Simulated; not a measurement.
Calculated with an electronic-structure code (gas phase, PBE0-D4/def2-TZVP geometries, no zero-point term in ΔE). CCSD(T)/CBS is the MP2 limit (def2-TZVPP, def2-QZVPP) plus CCSD(T) − MP2 in def2-TZVPP, frozen cores. This one scheme is used for every species. DFT in def2-TZVPP. Each species was taken in one conformer, which may not be the lowest.

Reaction (redistribution): `ClBCl` + `C[CH2][Al]([Cl])[Cl]` → `CCB(Cl)Cl` + `[Cl][AlH][Cl]`

| level | ΔE (kcal/mol) |
| --- | --- |
| CAM-B3LYP-D4 | -3.1 |
| PBE | -2.2 |

Q: What does CCSD(T)/CBS give? (Estimate.)

A: the program gave: -2.9 kcal/mol. The listed levels differ from it by -0.2, 0.7 kcal/mol.

Largest T1 diagnostic among the species: 0.012.

Leaving LDA and LC-ωPBE aside and taking each functional with its dispersion term where it has one, the values, not all of them listed here, spread over 4.0 kcal/mol, from B97M-V to BLYP-D4. LDA lies −2.1 kcal/mol from PBE without D4. At CCSD(T), def2-SVP lies −1.5 kcal/mol from the extrapolated value and def2-TZVPP +0.1 kcal/mol. From BLYP to BHLYP (50 % exact exchange), in def2-TZVPP and without D4, ΔE moves by −1.6 kcal/mol.

CCSD(T)/CBS has its own doubt, a few kJ/mol and more with outer-core shells, so smaller differences from it don't rank the levels.

Wall-clock times of runs on species here (4 to 10 atoms): BLYP-D4/def2-TZVPP single point (4 runs), 0.7 to 2.7 s each; PBE0-D4/def2-TZVP vibrational analysis (4 runs), 11 s to 3.2 min each. They ran on 2 to 4 threads of various AMD EPYC, Arm Neoverse and Intel Xeon processors. The hosts were shared with other jobs. The program was a development build.
